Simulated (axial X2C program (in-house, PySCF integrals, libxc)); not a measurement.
Low determinants of Sg

Calculated with an in-house all-electron X2C program for linear molecules (integrals from PySCF), basis dyall-cv3z (cores contracted in-house), spin-free (one-electron X2C) and two-component (2c, atomic mean-field Coulomb and Gaunt terms). Energies in eV from the lowest row of each column (rows without correlated energies are left out; n/a marks j-coupled starts, which PBE0 does not hold); electrons by l are Mulliken totals of the Hartree–Fock solution, and PBE0 can relax to another configuration under the same block occupation. Coupled cluster uses truncated natural virtuals with an MP2 remainder. Frozen shells in the correlated columns: 5 s, 4 p, 3 d, 2 f.

The low spin-free determinants:

```
     electrons by l  M_S, M_L    HF   MP2  CCSD(T)  PBE0
    s14 p30 d34 f28      2, 2  0.09  0.00     0.00  0.12
s13.9 p30 d34.1 f28      2, 0  0.00  0.04     0.01  0.00
    s14 p30 d34 f28      2, 1  0.12  0.04     0.01  0.08
    s13 p30 d35 f28      3, 0  0.04  0.96     1.08  0.83
```

And the two-component ones:

```csv
electrons by l,2M_J,HF,MP2,CCSD(T),PBE0
s14 p30 d34 f28,0,0.30,0.00,0.00,0.00
s14 p30 d34 f28,2,0.00,0.87,0.89,0.25
s14 p30 d34 f28,4,0.10,1.12,1.18,0.46
s14 p30 d34 f28,6,0.41,1.37,1.38,0.74
s14 p31 d33 f28,4,0.38,1.75,1.69,n/a
s13.1 p30 d34.9 f28,6,0.17,2.02,2.19,n/a
```

Tabulated ground level (NIST Atomic Spectra Database, from theory): J = 0; in such heavy atoms levels mix terms and configurations.

Single determinants need not be terms or J levels, so several rows can belong to one term; PBE0 has no current term and treats spin collinearly, and Hartree–Fock breaks spherical symmetry, which spreads rows that should be degenerate. The search is wide but not exhaustive and can miss a configuration; gaps between s and d configurations can be off by some tenths of an eV with this basis and core.

The run took 13 min on 1 thread of Intel(R) Xeon(R) Platinum 8259CL CPU @ 2.50GHz (Skylake/Cascade Lake), on a shared host.
